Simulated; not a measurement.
The polonium ion Po61+, 23 electrons, occupied as [Ne] 3s2 3p5 3d5 4d1 (not the ground configuration). Calculated with a radial shooting solver on a logarithmic mesh with Libxc functionals: scalar-relativistic Kohn-Sham, HCTH/407, spin-polarised, spherical densities, finite nucleus; open shells are filled with parallel spins first (spin-orbit coupling, left out, can overturn this in heavy ions); Fermi nuclear charge, rms radius 5.5628 fm.

Local quantities along the radius. ELF = 1/(1 + alpha^2) is the electron localisation function; alpha = (tau - tau_W)/tau_unif compares the Pauli kinetic energy density with that of the uniform gas (summed over spins); 4 pi r^2 rho is in e/bohr; -r V(r) is the screened charge that the Kohn-Sham potential of spin up presents (atomic units); s = |grad rho|/(2 (3 pi^2)^(1/3) rho^(4/3)) is the reduced gradient. tau is taken from the large components.

r (bohr)     ELF    alpha  4 pi r^2 rho  -r V(r)       s
0.0007532  1.000  0.01956         9.198    83.71   1.063
0.0009576  1.000  0.02078         13.00    83.63  0.9352
0.001208   1.000  0.02244         18.00    83.52  0.8366
0.001523   0.999  0.02477         24.63    83.39  0.7594
0.001936   0.999  0.02821         33.56    83.23  0.6991
0.002442   0.999  0.03303         44.44    83.03  0.6577
0.003104   0.998  0.04051         58.02    82.76  0.6307
0.003914   0.997  0.05176         72.94    82.45  0.6190
0.004936   0.995  0.06998         88.49    82.06  0.6213
0.006275   0.990   0.1026         103.2    81.56  0.6384
0.007914   0.975   0.1608         113.5    80.98  0.6689
0.009981   0.930   0.2735         117.4    80.28  0.7088
0.01269    0.796   0.5065         114.1    79.42  0.7431
0.016      0.548   0.9082         106.6    78.43  0.7257
0.02018    0.354    1.349         101.7    77.29  0.5992
0.02565    0.358    1.339         107.9    75.99  0.3955
0.03235    0.542   0.9186         126.5    74.57  0.2933
0.04113    0.734   0.6018         146.7    72.94  0.3321
0.05186    0.774   0.5401         148.0    71.27  0.4477
0.06541    0.628   0.7692         124.7    69.54  0.5730
0.08315    0.355    1.347         95.69    67.78  0.5438
0.1049     0.384    1.266         88.77    66.21  0.3196
0.1322     0.667   0.7065         94.40    64.77  0.3214
0.1681     0.780   0.5314         79.72    63.56  0.5636
0.212      0.632   0.7637         44.48    62.69  0.9705
0.2674     0.213    1.924         16.97    62.01   1.495
0.3399     0.079    3.420         5.842    61.69   1.871
0.4286     0.046    4.559         1.947    61.36   3.060
0.5449     0.008    11.28        0.3348    61.42   7.457
0.6872     0.000    56.58       0.02302    61.46   23.98
0.8667     0.000    660.1     0.0004567    61.15   112.5

On this mesh the ELF has minima near r = 0.023, 0.093 bohr, which separate the shells, and maxima near 0.052 (0.77), 0.17 (0.78).

Self-consistent cycle (total energy in hartree, residual of the potential): 1: -18334.15801, 1e+02; 2: -18364.78898, 9e+01; 3: -18387.15525, 7e-01; 4: -18387.27135, 4e-01; 5: -18387.24393, 1e-03; 6: -18387.24400, 1e-04; 7: -18387.24400, 9e-06; 8: -18387.24400, 4e-06; 9: -18387.24400, 2e-06; 10: -18387.24400, 1e-06; 11: -18387.24400, 6e-07; 12: -18387.24400, 2e-07; 13: -18387.24400, 1e-07; 14: -18387.24400, 3e-09.

The calculation behind this took 0.22 s of wall time on one thread of Arm Neoverse N1. The host was shared with other jobs, which can slow a run.
